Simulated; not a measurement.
Reactions of C4H10O2S (`CCS(=O)(=O)CC`).

Computed with an electronic-structure code on PBE0-D4/def2-TZVP structures; ΔE is electronic, products minus reactants. CBS: MP2 limit from def2 TZ/QZ plus the TZ coupled-cluster correction, frozen cores. This one scheme is used for every species, atoms too. For atomizations the MP2-based limit and the directly extrapolated one differ by several kJ/mol either way, and by 10 to 25 for some Ge, Se and Sn compounds, so smaller differences from it don't rank the levels. DFT in def2-TZVPP. B3LYP here is the variant with VWN-RPA as its local correlation; programs differ in this. No spin–orbit coupling; open shells (•) take unrestricted orbitals. Spin–orbit coupling would lower the free atoms: a little for C, O, S. For Ga, Se outer-core shells are correlated without core-valence functions, so the limit isn't a true one: a few kJ/mol of doubt a bond, and 10 to 20 or more in all where bonds break to atoms. Scalar relativity is left out up to krypton. Each species was taken in one conformer, which may not be the lowest.

| reaction | B3LYP-D4 (eV) | PBE-D4 (eV) | PBE0-D4 (eV) | CCSD/CBS(def2) (eV) | CCSD(T)/CBS(def2) (eV) |
| --- | --- | --- | --- | --- | --- |
| `CCS(=O)(=O)CC` → `CCS(C)(=O)=O` + `[CH2]` (triplet) | 4.48 | 4.62 | 4.53 | 4.44 | 4.56 |
| `CCS(=O)(=O)CC` + `[OH][Ga]([SH])[O][SiH3]` → `C[O][Ga]([SH])[O][SiH3]` + `CCS(C)(=O)=O` | 0.59 | 0.64 | 0.66 | 0.68 | 0.69 |
| `CCS(=O)(=O)CC` + `[CH2]1[NH][AlH]1` → `C[N]1[CH2][AlH]1` + `CCS(C)(=O)=O` | 0.19 | 0.18 | 0.21 | 0.25 | 0.25 |
| `CCS(=O)(=O)CC` + H₂ → `CCS(C)(=O)=O` + CH₄ | -0.69 | -0.64 | -0.67 | -0.70 | -0.65 |
| `CCS(=O)(=O)CC` + `O[SiH2][SeH]` → `CO[SiH2][SeH]` + `CCS(C)(=O)=O` | 0.59 | 0.64 | 0.65 | 0.65 | 0.67 |
| `CCS(=O)(=O)CC` + `CC(O)S` → `CCC(O)S` + `CCS(C)(=O)=O` | -0.04 | -0.04 | -0.04 | -0.05 | -0.04 |
| `CCS(=O)(=O)CC` → 4 C• + 10 H• + 2 O• + S• | 67.48 | 69.44 | 68.03 | 66.60 | 67.73 |

Largest T1 diagnostic: 0.015, for `C[N]1[CH2][AlH]1`.

Wall-clock times of runs on species here (2 to 17 atoms): PBE-D4/def2-TZVPP single point (13 runs), 0.1 to 6.5 s each on 2 to 4 threads, plus one NVIDIA H100 GPU for 3 of the runs; PBE0-D4/def2-TZVP vibrational analysis (9 runs), 0.15 s to 3 min each on 2 to 4 threads. They ran on various AMD EPYC, Arm Neoverse and Intel Xeon processors (where recorded). Some hosts and some GPUs were shared, and the program was a development build.
